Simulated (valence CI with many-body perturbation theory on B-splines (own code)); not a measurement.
Results of a calculation; reference values are marked as such.
Ladder of approximations for Db XLIII

Method: configuration interaction combined with many-body perturbation theory (CI+MBPT): three valence electrons over a frozen Dirac-Fock core [Kr] 4d10 4f14, a basis of 11 s, 11 p, 9 d, 7 f, 5 g, 2 h, 1 i functions for each j, with the one-electron correlation potential Σ1, the two-electron term Σ2, the three-electron term Σ3, Breit, model QED; selected CI, second order for the rest (own B-spline code, finite nucleus).

The last digits are not significant, and no measured levels were compared; by estimate large intervals hold to a few tenths of a per cent, small ones and those within an open d or f shell to about a per cent. The list stops below the first excitations out of the core. The start configuration was taken from a lighter ion of the sequence.

Each rung adds one term. CI alone is the Dirac-Coulomb CI over the frozen core; QED comes last and gives the full result, which names the levels. Energies are above (5s^2 5p1/2) J=1/2 on the same rung, in cm⁻¹.

Levels are named by their leading jj configuration (3d3/2^4 stands for four electrons in 3d with j = 3/2), which in mixed levels can hold well under half, so a name can repeat and another be missing. Letters in brackets count levels of one name in rising energy.

```tsv
Level	CI alone	+ Σ1	+ Σ2	+ Σ3	+ Breit	Full
(5s 5p1/2^2) J=1/2	779786	779321	780247	780257	789595	778549
(5s^2 5p3/2) J=3/2	1426620	1434280	1437260	1437310	1422120	1422310
(5s 5p1/2 5p3/2) J=3/2 [a]	2110880	2118000	2128570	2128750	2122830	2112030
(5s 5p1/2 5p3/2) J=5/2	2170940	2178120	2184780	2184910	2178650	2167880
(5s 5p1/2 5p3/2) J=3/2 [b]	2246410	2253660	2253460	2253480	2247210	2236580
(5s 5p1/2 5p3/2) J=1/2	2255640	2262830	2258710	2258780	2252790	2242040
```

Task: How does the ionisation energy move along the ladder, and which term matters most?

Result: CI alone 1783.6, + Σ1 1787.0, + Σ2 1787.5, + Σ3 1787.5, + Breit 1784.2, + QED 1783.9 eV. The largest step is Σ1, 3.4 eV, with Breit about as large (-3.3).

Timing: the calculation behind this took 79 s of wall time on one thread of Intel Xeon Platinum 8488C (Sapphire Rapids). The host was shared, so the time is rough.
